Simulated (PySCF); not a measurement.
# FSc2⁺: a base run and its variants

Base input, run as `OMP_NUM_THREADS=1 python input.py` with PySCF 2.14:

```python
from pyscf import gto, scf, mp

mol = gto.M(
    atom='F 0 0 0; Sc 0 0 1.9324; Sc 0 0 -1.9324',
    basis='6-31g*',
    charge=1,
    spin=0,
    symmetry=True,
    verbose=4,
)
mf = scf.RHF(mol)
mf.kernel()
mp.MP2(mf).kernel()
mf.dip_moment()
print('orbital energies (hartree):', mf.mo_energy[..., max(0, mol.nelec[1]-3):mol.nelec[0]+3].round(4))
```

Base result: E(SCF) = -1618.676670 Eh, 11 cycles, E(MP2) − E(SCF) = -0.62162 Eh. The dipole of an ion depends on the origin.

It ran on Arm Neoverse N1 (1 thread, shared host) in 4.7 s, peak memory 0.21 GiB.

Each row names what differs from the base; energies in brackets are changes from the base.

| change | result | wall time (s) |
| --- | --- | --- |
| PCM solvent, dielectric constant: none → 2.27; step after the SCF: mp2 → analyze | E(SCF) = -1618.731428 Eh (-1.4900 eV), 11 cycles | 17 |
| geometry: coordinates × 0.98 → coordinates × 1.098 | E(SCF) = -1618.661979 Eh (+0.3997 eV), 12 cycles, E(MP2) − E(SCF) = -0.61604 Eh | 4.5 |
| PCM solvent, dielectric constant: none → 4.71; step after the SCF: mp2 → analyze | E(SCF) = -1618.754029 Eh (-2.1050 eV), 12 cycles | 18 |
| basis set: 6-31g* → pcseg-1 | E(SCF) = -1618.527569 Eh (+4.0572 eV), 11 cycles, E(MP2) − E(SCF) = -0.56943 Eh | 4 |
| spin (2S): 0 → 2; SCF type: RHF → UHF [a high spin state] | E(SCF) = -1618.519933 Eh (+4.2650 eV), 14 cycles, E(MP2) − E(SCF) = -0.81836 Eh, ⟨S²⟩ = 2.024 | 6.4 |
| basis set: 6-31g* → sbkjc; core potential: off → on | E(SCF) = -115.812356 Eh, 12 cycles, E(MP2) − E(SCF) = -0.56424 Eh | 2.4 |
| functional: none (Hartree–Fock) → blyp; SCF type: RHF → RKS; step after the SCF: mp2 → analyze | not converged: SCF after 50 cycles | 27 |
| SCF type: RHF → ROHF | E(SCF) = -1618.676670 Eh (+0.0000 eV), 11 cycles, E(MP2) − E(SCF) = -0.62162 Eh | 6.2 |

Order these changes by how far they move the SCF energy from the base, largest first: (1) PCM solvent, dielectric constant: none → 2.27; step after the SCF: mp2 → analyze; (2) PCM solvent, dielectric constant: none → 4.71; step after the SCF: mp2 → analyze; (3) SCF type: RHF → ROHF; (4) geometry: coordinates × 0.98 → coordinates × 1.098.

(2) -2.1050 eV, (1) -1.4900 eV, (4) +0.3997 eV, (3) +0.0000 eV.
